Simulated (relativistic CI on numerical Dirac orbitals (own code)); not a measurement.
# Sensitivity of the levels of Ts⁴³⁺ to α and to the nuclear radius

These numbers are calculated, not measured: Dirac-Coulomb-Breit CI, separate exchange-only KLI orbitals for each configuration, derivatives by finite differences, unscaled Slater integrals, QED left out (own radial code, finite nucleus).

CI space (outside the closed core [Kr] 4d10 4f14): 5s2 5p6 5d6, 5s2 5p6 5d5 5f, 5s2 5p4 5d8, 5s2 5p6 5d5 6s, 5s 5p6 5d7, 5s2 5p6 5d4 6s2, 5p6 5d8, 5s 5p6 5d5 6s2. Levels of other configurations are missing.

With x = (α/α₀)² − 1 an excitation energy changes as ω = ω₀ + qx; K = 2q/ω₀ is the relative enhancement. Terms are leading LS components, so labels can repeat. The field-shift factor is F = δν/δ⟨r²⟩ for the transition from the lowest level.

Lowest level 5s2 5p6 5d6 3F_4.

```
           Level  ω₀ (cm⁻¹)  q (cm⁻¹)      K  F (GHz/fm²)
5s2 5p6 5d6 3P_2      20938      2060  0.197        -3.43
5s2 5p6 5d6 3P_0      76102      7568  0.199         13.8
5s2 5p6 5d6 5D_3     387698    419500   2.16          244
5s2 5p6 5d6 5D_4     391053    415600   2.13          245
5s2 5p6 5d6 5D_1     400148    419200    2.1          249
5s2 5p6 5d6 3G_5     418214    414900   1.98          248
5s2 5p6 5d6 3H_6     421476    414000   1.96          248
5s2 5p6 5d6 3F_2     434060    417500   1.92          240
5s2 5p6 5d6 3D_3     440351    416700   1.89          256
5s2 5p6 5d6 3P_0     461827    414400   1.79          262
5s2 5p6 5d6 3P_1     478652    419900   1.75          256
5s2 5p6 5d6 1G_4     482804    418700   1.73          256
5s2 5p6 5d6 1D_2     484149    422300   1.74          261
5s2 5p6 5d6 3F_3     484991    416600   1.72          256
5s2 5p6 5d6 5D_2     790962    837600   2.12          483
5s2 5p6 5d6 5D_0     796787    833800   2.09          500
5s2 5p6 5d6 3H_4     811600    833800   2.05          489
5s2 5p6 5d6 5D_3     817260    832900   2.04          491
5s2 5p6 5d6 3H_5     827442    833500   2.01          495
5s2 5p6 5d6 1I_6     840575    831600   1.98          497
5s2 5p6 5d6 3F_3     844130    834900   1.98          502
5s2 5p6 5d6 3D_1     844154    831900   1.97          496
5s2 5p6 5d6 1G_4     856772    831000   1.94          505
```

At this charge energies of transitions that change n are usually good to better than 1 %, and those within a shell (Δn = 0) to a few per cent.
